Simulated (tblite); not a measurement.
Species: C5H14N2.
Bonds: C1–C2, C2–C3, C3–C4, C4–N5, C3–C6, C6–N7. Hydrogens: H8, H9, H10 on C1; H11, H12 on C2; H13 on C3; H14, H15 on C4; H16, H17 on N5; H18, H19 on C6; H20, H21 on N7.

Computed with GFN2-xTB (tblite), gas phase: Langevin dynamics at 400 K from the optimised GFN2-xTB geometry, time step 0.5 fs, friction 0.01 fs⁻¹, 2000 steps.

Start geometry:
```
atom  x, y, z in Å
C1     -2.316   -0.388   -0.367
C2     -0.865   -0.831   -0.514
C3      0.035   -0.383    0.642
C4      0.079    1.141    0.835
N5      0.560    1.849   -0.345
C6      1.445   -0.964    0.464
N7      1.996   -0.621   -0.836
H8     -2.715   -0.702    0.596
H9     -2.924   -0.835   -1.150
H10    -2.417    0.692   -0.441
H11    -0.832   -1.921   -0.554
H12    -0.447   -0.466   -1.452
H13    -0.370   -0.794    1.575
H14     0.776    1.364    1.650
H15    -0.918    1.483    1.158
H16    -0.095    1.728   -1.111
H17     0.627    2.843   -0.150
H18     2.070   -0.617    1.306
H19     1.391   -2.057    0.524
H20     1.938    0.389   -0.951
H21     2.972   -0.893   -0.881
```

The statistics below take the 31 frames saved every 25 fs from 250 to 1000 fs; their kinetic temperature (all 3N coordinates) averages 404 K.

**Question.** Give the mean, spread and extremes of the bond lengths.

**Answer.** 
```tsv
bond	start (Å)	mean (Å)	standard deviation (Å)	shortest (Å)	longest (Å)
C1–C2	1.524	1.527	0.032	1.456	1.622
C2–C3	1.532	1.554	0.039	1.443	1.624
C3–C4	1.537	1.536	0.035	1.459	1.614
C4–N5	1.458	1.469	0.030	1.407	1.538
C3–C6	1.535	1.542	0.046	1.472	1.648
C6–N7	1.453	1.454	0.039	1.384	1.557
C1–H8	1.089	1.089	0.027	1.033	1.128
C1–H9	1.088	1.095	0.022	1.049	1.147
C1–H10	1.088	1.099	0.046	0.992	1.204
C2–H11	1.092	1.096	0.036	1.036	1.163
C2–H12	1.089	1.091	0.026	1.036	1.139
C3–H13	1.097	1.106	0.027	1.054	1.159
C4–H14	1.095	1.101	0.025	1.039	1.149
C4–H15	1.103	1.106	0.047	1.009	1.208
N5–H16	1.015	1.020	0.029	0.962	1.074
N5–H17	1.015	1.021	0.035	0.954	1.107
C6–H18	1.105	1.110	0.030	1.035	1.179
C6–H19	1.096	1.105	0.039	1.032	1.186
N7–H20	1.018	1.017	0.020	0.980	1.054
N7–H21	1.014	1.019	0.036	0.957	1.087
```

**Question.** Give the same statistics for bond angles, one of each kind among heavy atoms.

**Answer.** 
| angle | start (°) | mean (°) | standard deviation (°) | smallest (°) | largest (°) |
| --- | --- | --- | --- | --- | --- |
| C1–C2–C3 | 113.7 | 113.7 | 4.0 | 104.9 | 121.6 |
| C2–C3–C4 | 113.7 | 113.7 | 2.8 | 107.0 | 118.0 |
| C2–C3–C6 | 110.0 | 110.3 | 3.2 | 104.3 | 117.0 |
| C4–C3–C6 | 111.3 | 111.4 | 3.6 | 104.6 | 120.7 |
| C3–C4–N5 | 112.9 | 113.3 | 2.5 | 108.6 | 118.7 |
| C3–C6–N7 | 111.3 | 111.5 | 3.2 | 107.5 | 122.2 |

**Question.** How far does each atom move about its mean position (frames aligned on the start, all atoms weighted alike), and what rms force does it feel?

**Answer.** 
```tsv
atom	rms displacement (Å)	rms force (eV/Å)
C1	0.18	2.24
C2	0.13	2.31
C3	0.11	1.98
C4	0.13	2.20
N5	0.19	1.88
C6	0.11	2.19
N7	0.19	2.14
H8	0.42	1.00
H9	0.29	0.90
H10	0.39	1.49
H11	0.29	1.21
H12	0.30	1.02
H13	0.17	0.93
H14	0.22	0.95
H15	0.24	1.49
H16	0.36	1.26
H17	0.31	1.39
H18	0.25	1.01
H19	0.24	1.25
H20	0.36	0.87
H21	0.42	1.49
```

The displacements run from 0.11 to 0.42 Å.

The run is classical and short, so these are rough statistics of one trajectory.

What follows is the cost of the whole dynamics run. On an Arm Neoverse V2 with one thread, on a shared host, this took 9.7 s wall and 0.18 GiB of memory at its peak.
